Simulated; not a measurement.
The numbers below are computed, except where a source is named.
Coulomb parameter of the 5f shell of the nobelium ion No2+ in the model configuration [Rn] 5f12 6d2, as a second difference U = [E(n + 0.25) + E(n - 0.25) - 2 E(n)] / (0.25)^2 with all orbitals relaxed. "Bare": the charge of the atom changes with n. "Screened": the 6d shell takes up the change at fixed total charge, which measures U(5f,5f) + U(6d,6d) - 2 U(5f,6d). Code: a radial shooting solver on a logarithmic mesh with Libxc functionals. Model: scalar-relativistic Kohn-Sham, r2SCAN, spin-unpolarised, spherical densities, finite nucleus; meta-GGA in the generalised Kohn-Sham scheme; Fermi nuclear charge, rms radius 5.9 fm (estimated from 0.836 A^(1/3) + 0.57 fm).

[
 {"case": "start", "configuration": "[Rn] 5f12 6d2", "E - E(n) (eV)": "0.000"},
 {"case": "bare +0.25", "configuration": "[Rn] 5f12.25 6d2", "E - E(n) (eV)": "-7.337"},
 {"case": "bare -0.25", "configuration": "[Rn] 5f11.75 6d2", "E - E(n) (eV)": "8.297"},
 {"case": "screened +0.25", "configuration": "[Rn] 5f12.25 6d1.75", "E - E(n) (eV)": "-3.758"},
 {"case": "screened -0.25", "configuration": "[Rn] 5f11.75 6d2.25", "E - E(n) (eV)": "3.982"}
]

U(bare) = 15.358 eV, U(screened by 6d) = 3.592 eV, against the Slater integral F0(5f,5f) = 25.166 eV with frozen orbitals.

Time and hardware: 5 timed runs behind this took 0.16 s of wall time each, on one thread (processor not recorded).
